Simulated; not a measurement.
Reaction (redistribution): `[F][Sn]([F])([SiH3])[Cl]` + `Cl[SiH2]O[SiH2]Cl` → `[F][Sn]([SiH3])([Cl])[Cl]` + `F[SiH2]O[SiH2]Cl`

Calculated with an electronic-structure code (gas phase, PBE0-D4/def2-TZVP geometries, no zero-point term in ΔE). CCSD(T)/CBS adds triple-zeta CCSD(T) − MP2 to the extrapolated MP2 energy (def2 sets, frozen cores). Functionals use def2-TZVPP. def2 core potentials past Kr. For Sn outer-core shells are correlated without core-valence functions, which leaves a few kJ/mol of doubt a bond. One conformer a species, not always the lowest.

`[F][Sn]([F])([SiH3])[Cl]`:

Cartesian coordinates in Å:
```
F 1.481 -0.143 2.093
Sn 0.985 -0.465 0.280
F 2.460 0.263 -0.684
Si -1.243 0.638 -0.346
Cl 1.155 -2.746 0.006
H -1.098 2.085 -0.069
H -1.461 0.363 -1.783
H -2.278 0.007 0.503
```

`Cl[SiH2]O[SiH2]Cl`:

Cartesian coordinates in Å:
```
Cl -1.869 -0.820 1.657
Si -0.648 0.759 1.195
O 0.551 0.261 0.212
Si 0.898 -0.641 -1.099
Cl -0.492 -0.300 -2.565
H -1.472 1.783 0.521
H -0.037 1.253 2.444
H 2.218 -0.219 -1.605
H 0.851 -2.077 -0.760
```

`[F][Sn]([SiH3])([Cl])[Cl]`:

```xyz
8

F    -0.800   -2.397    0.325
Sn   -0.268   -0.852   -0.667
Si    0.339    1.081    0.905
Cl    1.465   -1.608   -1.994
Cl   -2.060   -0.442   -2.067
H     0.745    2.215    0.045
H     1.453    0.610    1.759
H    -0.874    1.393    1.695
```

`F[SiH2]O[SiH2]Cl`:

Z-matrix (Å, degrees):
```
Si
O 1 1.624
F 1 1.593 2 109.1
H 1 1.475 2 108.0 3 -117.1
H 1 1.477 2 110.4 3 118.1
Si 2 1.626 1 148.3 3 -64.1
Cl 6 2.050 2 109.9 1 -29.0
H 6 1.477 2 110.0 1 89.5
H 6 1.476 2 108.5 1 -147.0
```

```csv
species,ωB97M-V energy (Eh)
`[F][Sn]([F])([SiH3])[Cl]`,-1165.57256
`Cl[SiH2]O[SiH2]Cl`,-1577.18568
`[F][Sn]([SiH3])([Cl])[Cl]`,-1525.91377
`F[SiH2]O[SiH2]Cl`,-1216.87343
```

Problem. Work out ΔE.

Solution. ΔE = (-1525.91377) + (-1216.87343) − (-1165.57256) − (-1577.18568) = -0.02896 Eh = -76.0 kJ/mol. CCSD(T)/CBS gives -78.6 kJ/mol.

Problem. What do rigid-rotor, harmonic-oscillator terms from PBE0-D4/def2-TZVP frequencies (298.15 K, 1 bar) make of the CCSD(T)/CBS value? (Estimate.)

Solution. The calculation gave: ΔZPE = +1.1 kJ/mol, ΔH = -77.3 kJ/mol, ΔS = 6 J/(mol·K), ΔG = -79.0 kJ/mol. Modes under 50 cm⁻¹ make the entropy rough.

Largest T1 diagnostic among the species: 0.014.

In def2-TZVPP, CCSD(T) changes the Hartree–Fock value by +10.8 kJ/mol (the triples alone add +2.1 kJ/mol) and MP2 by +9.6 kJ/mol. Leaving LDA and LC-ωPBE aside and taking each functional with its dispersion term where it has one, the values, not all of them listed here, spread over 20.0 kJ/mol, from BHLYP-D4 to revPBE-D4. LDA lies −5.2 kJ/mol from PBE without D4. At CCSD(T), def2-SVP lies +4.9 kJ/mol from the extrapolated value and def2-TZVPP −1.8 kJ/mol.

Wall-clock times of runs on species here (8 to 9 atoms): revPBE-D4/def2-TZVPP single point (4 runs), 2.1 to 3.4 s each; PBE0-D4/def2-TZVPP single point (4 runs), 3.1 to 5 s each; LC-wPBE/def2-TZVPP single point, 4.1 s; B97M-V/def2-TZVPP single point (4 runs), 7 to 12 s each; PBE0-D4/def2-TZVP relaxation (4 runs), 29 s to 2.4 min each; CCSD(T)/def2-TZVPP single point (4 runs), 1.7 to 4.4 min each. They ran on 4 threads of Arm Neoverse N1 or Arm Neoverse V1 (where recorded). Some hosts were shared with other jobs. The program was a development build.
